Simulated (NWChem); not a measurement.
Molecule: CH2ClNOSi; SMILES N1=CO[Si@H]1Cl

```xyz
7

Cl     0.0035     1.8354    -0.2376
Si    -0.0851    -0.0317     0.5681
N     -1.1030    -1.2411    -0.2209
C      0.0245    -1.8012    -0.4751
O      1.1307    -1.1145    -0.0556
H     -0.0887     0.0691     2.0419
H      0.2033    -2.7654    -0.9760
```
Atoms are numbered in this order, from 1.

Computed with NWChem. Pople sets run with spherical d functions. Coordinates come from a PBE0/def2-SVP optimisation. GIAO values for the isolated, static molecule; σ is the absolute isotropic shielding, δ = σ(reference) − σ with the isolated reference molecule computed at the same levels (13C: tetramethylsilane, 1H: tetramethylsilane, 15N: ammonia, 17O: water, 29Si: tetramethylsilane).

```
level                σ Cl1 (ppm)  δ Si2 (ppm)  δ N3 (ppm)  δ C4 (ppm)  δ O5 (ppm)  δ H6 (ppm)  δ H7 (ppm)
-------------------  -----------  -----------  ----------  ----------  ----------  ----------  ----------
B3LYP/6-31G*               866.8         43.2       255.7       164.8       219.4        6.13        7.81
B3LYP/6-311G**             831.7         31.6       307.8       182.0       266.6        6.15        8.05
Hartree-Fock/6-31G*        943.6         23.2       253.2       172.9       179.1        5.74        8.24
```
